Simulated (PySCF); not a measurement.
**A survey of 31P NMR shifts**

- σ from GIAO-PBE0/pcSseg-1
- GFN2-xTB geometry
- run in PySCF 2.14
- single conformer, no solvent model, equivalent nuclei averaged, non-relativistic

Shieldings were converted by a linear fit to measured shifts: 31P (scatter 18.1 ppm rms vs H3PO4, solution or neat liquid). A few per cent of atoms miss by over 2 rms, more outside the fitted compound classes.

Q: Give the 31P shifts of `C=CC1CP(CCC)C1`, `C/C=P\c1ccc(F)cc1`, `CO/C=P/c1cccc(C)c1`, `C=CC[P@@](=C)(C)C(=C)C`, `CC/C=P/C1CCCC1`.

A: 
| compound | environment | δ (ppm) |
| --- | --- | --- |
| C=CC1CP(CCC)C1 | phosphorus bonded to 3 C, in a 4-membered ring | -16.4 |
| C/C=P\c1ccc(F)cc1 | phosphorus bonded to 2 C | 243.2 |
| CO/C=P/c1cccc(C)c1 | phosphorus bonded to 2 C | 148.6 |
| C=CC[P@@](=C)(C)C(=C)C | phosphorus bonded to 4 C | 4.6 |
| CC/C=P/C1CCCC1 | phosphorus bonded to 2 C | 247.8 |

Q: Match the shifts 268.7, 144.5, 113.6, 18.3, -3.3, -53.0 ppm to `C=Cc1ccc(C)c(F)p1`, `CC=[P@]12CC[C@H](CC1)C2`, `CC(C)(C)P1CC=CC1`, `C=C/C=P/CC(C)(C)C`, `COc1cc(C2CC2)ccp1`, `C#CP(CCC)CCC`.

A: 268.7: C=C/C=P/CC(C)(C)C (phosphorus bonded to 2 C); 144.5: C=Cc1ccc(C)c(F)p1 (phosphorus bonded to 2 C, in a 6-membered ring); 113.6: COc1cc(C2CC2)ccp1 (phosphorus bonded to 2 C, in a 6-membered ring); 18.3: CC=[P@]12CC[C@H](CC1)C2 (phosphorus bonded to 4 C, in a 5-membered ring); -3.3: CC(C)(C)P1CC=CC1 (phosphorus bonded to 3 C, in a 5-membered ring); -53.0: C#CP(CCC)CCC (phosphorus bonded to 3 C).

Timing: 11 timed runs behind this (PBE0/pcSseg-1 NMR shielding; inputs of 18 to 24 atoms) took 39 s to 2.7 min of wall time each (median 76 s), on one thread of various Arm Neoverse processors (where recorded). Some hosts were shared with other jobs.
